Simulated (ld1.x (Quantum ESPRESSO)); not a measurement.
**astatine: one change to a TM potential, before and after**

ld1.x (Quantum ESPRESSO) 7.5 input, shortened:

```
&input
   title='At', zed=85., rel=1, dft='PBE', iswitch=3,
   config='[Xe] 4f14 5d10 6s2 6p3.5 6d-2'
 /
 &inputp
   pseudotype=2, tm=.true., lloc=0,
   nlcc=.true., new_core_ps=.true., rcore=0.70
 /
3
6P  2  1   3.50   0.00  2.30  2.30  0.0
6D  3  2  -2.00  -0.10  2.50  2.50  0.0
6S  1  0   2.00   0.00  1.50  1.50  0.0
 &test
   configts(1)='6s2 6p3.5'
 /
```

All-electron outer shells of the reference configuration (PBE, scalar-relativistic, ld1.x):

```tsv
shell	level (eV)	outermost node (bohr)	outermost maximum (bohr)
6s	-32.46	0.93	1.70
6p	-18.68	1.07	2.11
```

Change: functional LDA (PZ).

Cutoffs: the cutoffs (Ry, on a coarse ladder) from which the occupation-weighted sum of valence levels, in a spherical-Bessel basis at the reference potential, stays within 10 and 1 mRy of its value at 400 Ry; they do not see the model core or the augmentation charge, which bear on the density cutoff. Errors are all-electron minus pseudo energies relative to the spin-unpolarised reference configuration.

Q: How do hardness, ghosts and transferability respond?

A: The potential gets neither clearly harder nor softer (60 Ry and 110 Ry → 60 Ry and 110 Ry); the number of tests with a reliable result goes from 7 to 9; of the 7 tests that both files solve, the error grows in 2 and shrinks in 2 by more than 15 % and 0.3 meV (median size 7.9 → 7.6 meV); neither file shows a bound ghost.

```tsv
quantity	base	changed
cutoff, loose	60 Ry	60 Ry
cutoff, tight	110 Ry	110 Ry
bound ghosts	none	none
error for 6s2 6p5, meV [ΔE -18.76 → -19.09 eV]	+1.6	+2.8
error for 6s2 6p4, meV [ΔE -8.28 → -8.40 eV]	+2.5	+2.7
error for 6s2 6p3, meV [ΔE 10.43 → 10.56 eV]	-7.9	-7.6
error for 6s2 6p4.5, meV [ΔE -14.49 → -14.72 eV]	+2.5	+3.3
error for 6s2 6p1, meV [ΔE 75.17 → 76.04 eV]	-179	-159
error for 6s1 6p5, meV [ΔE 5.26 → 5.24 eV]	-25	-20
error for 6s1 6p6, meV [ΔE -5.89 → -6.11 eV]	-18	-11
s: phases at 2.69 bohr within 0.05 rad from the reference energy up to (Ry; the scan ends near 5)	0.3	0.2
p: phases at 2.69 bohr within 0.05 rad from the reference energy up to (Ry; the scan ends near 5)	2.1	2.0
d: phases at 2.69 bohr within 0.05 rad from the reference energy up to (Ry; the scan ends near 5)	2.2	2.2
```

Of two timed runs behind this, the shorter took 2.4 s of wall time and the longer 2.8 s, on one thread (processor not recorded).
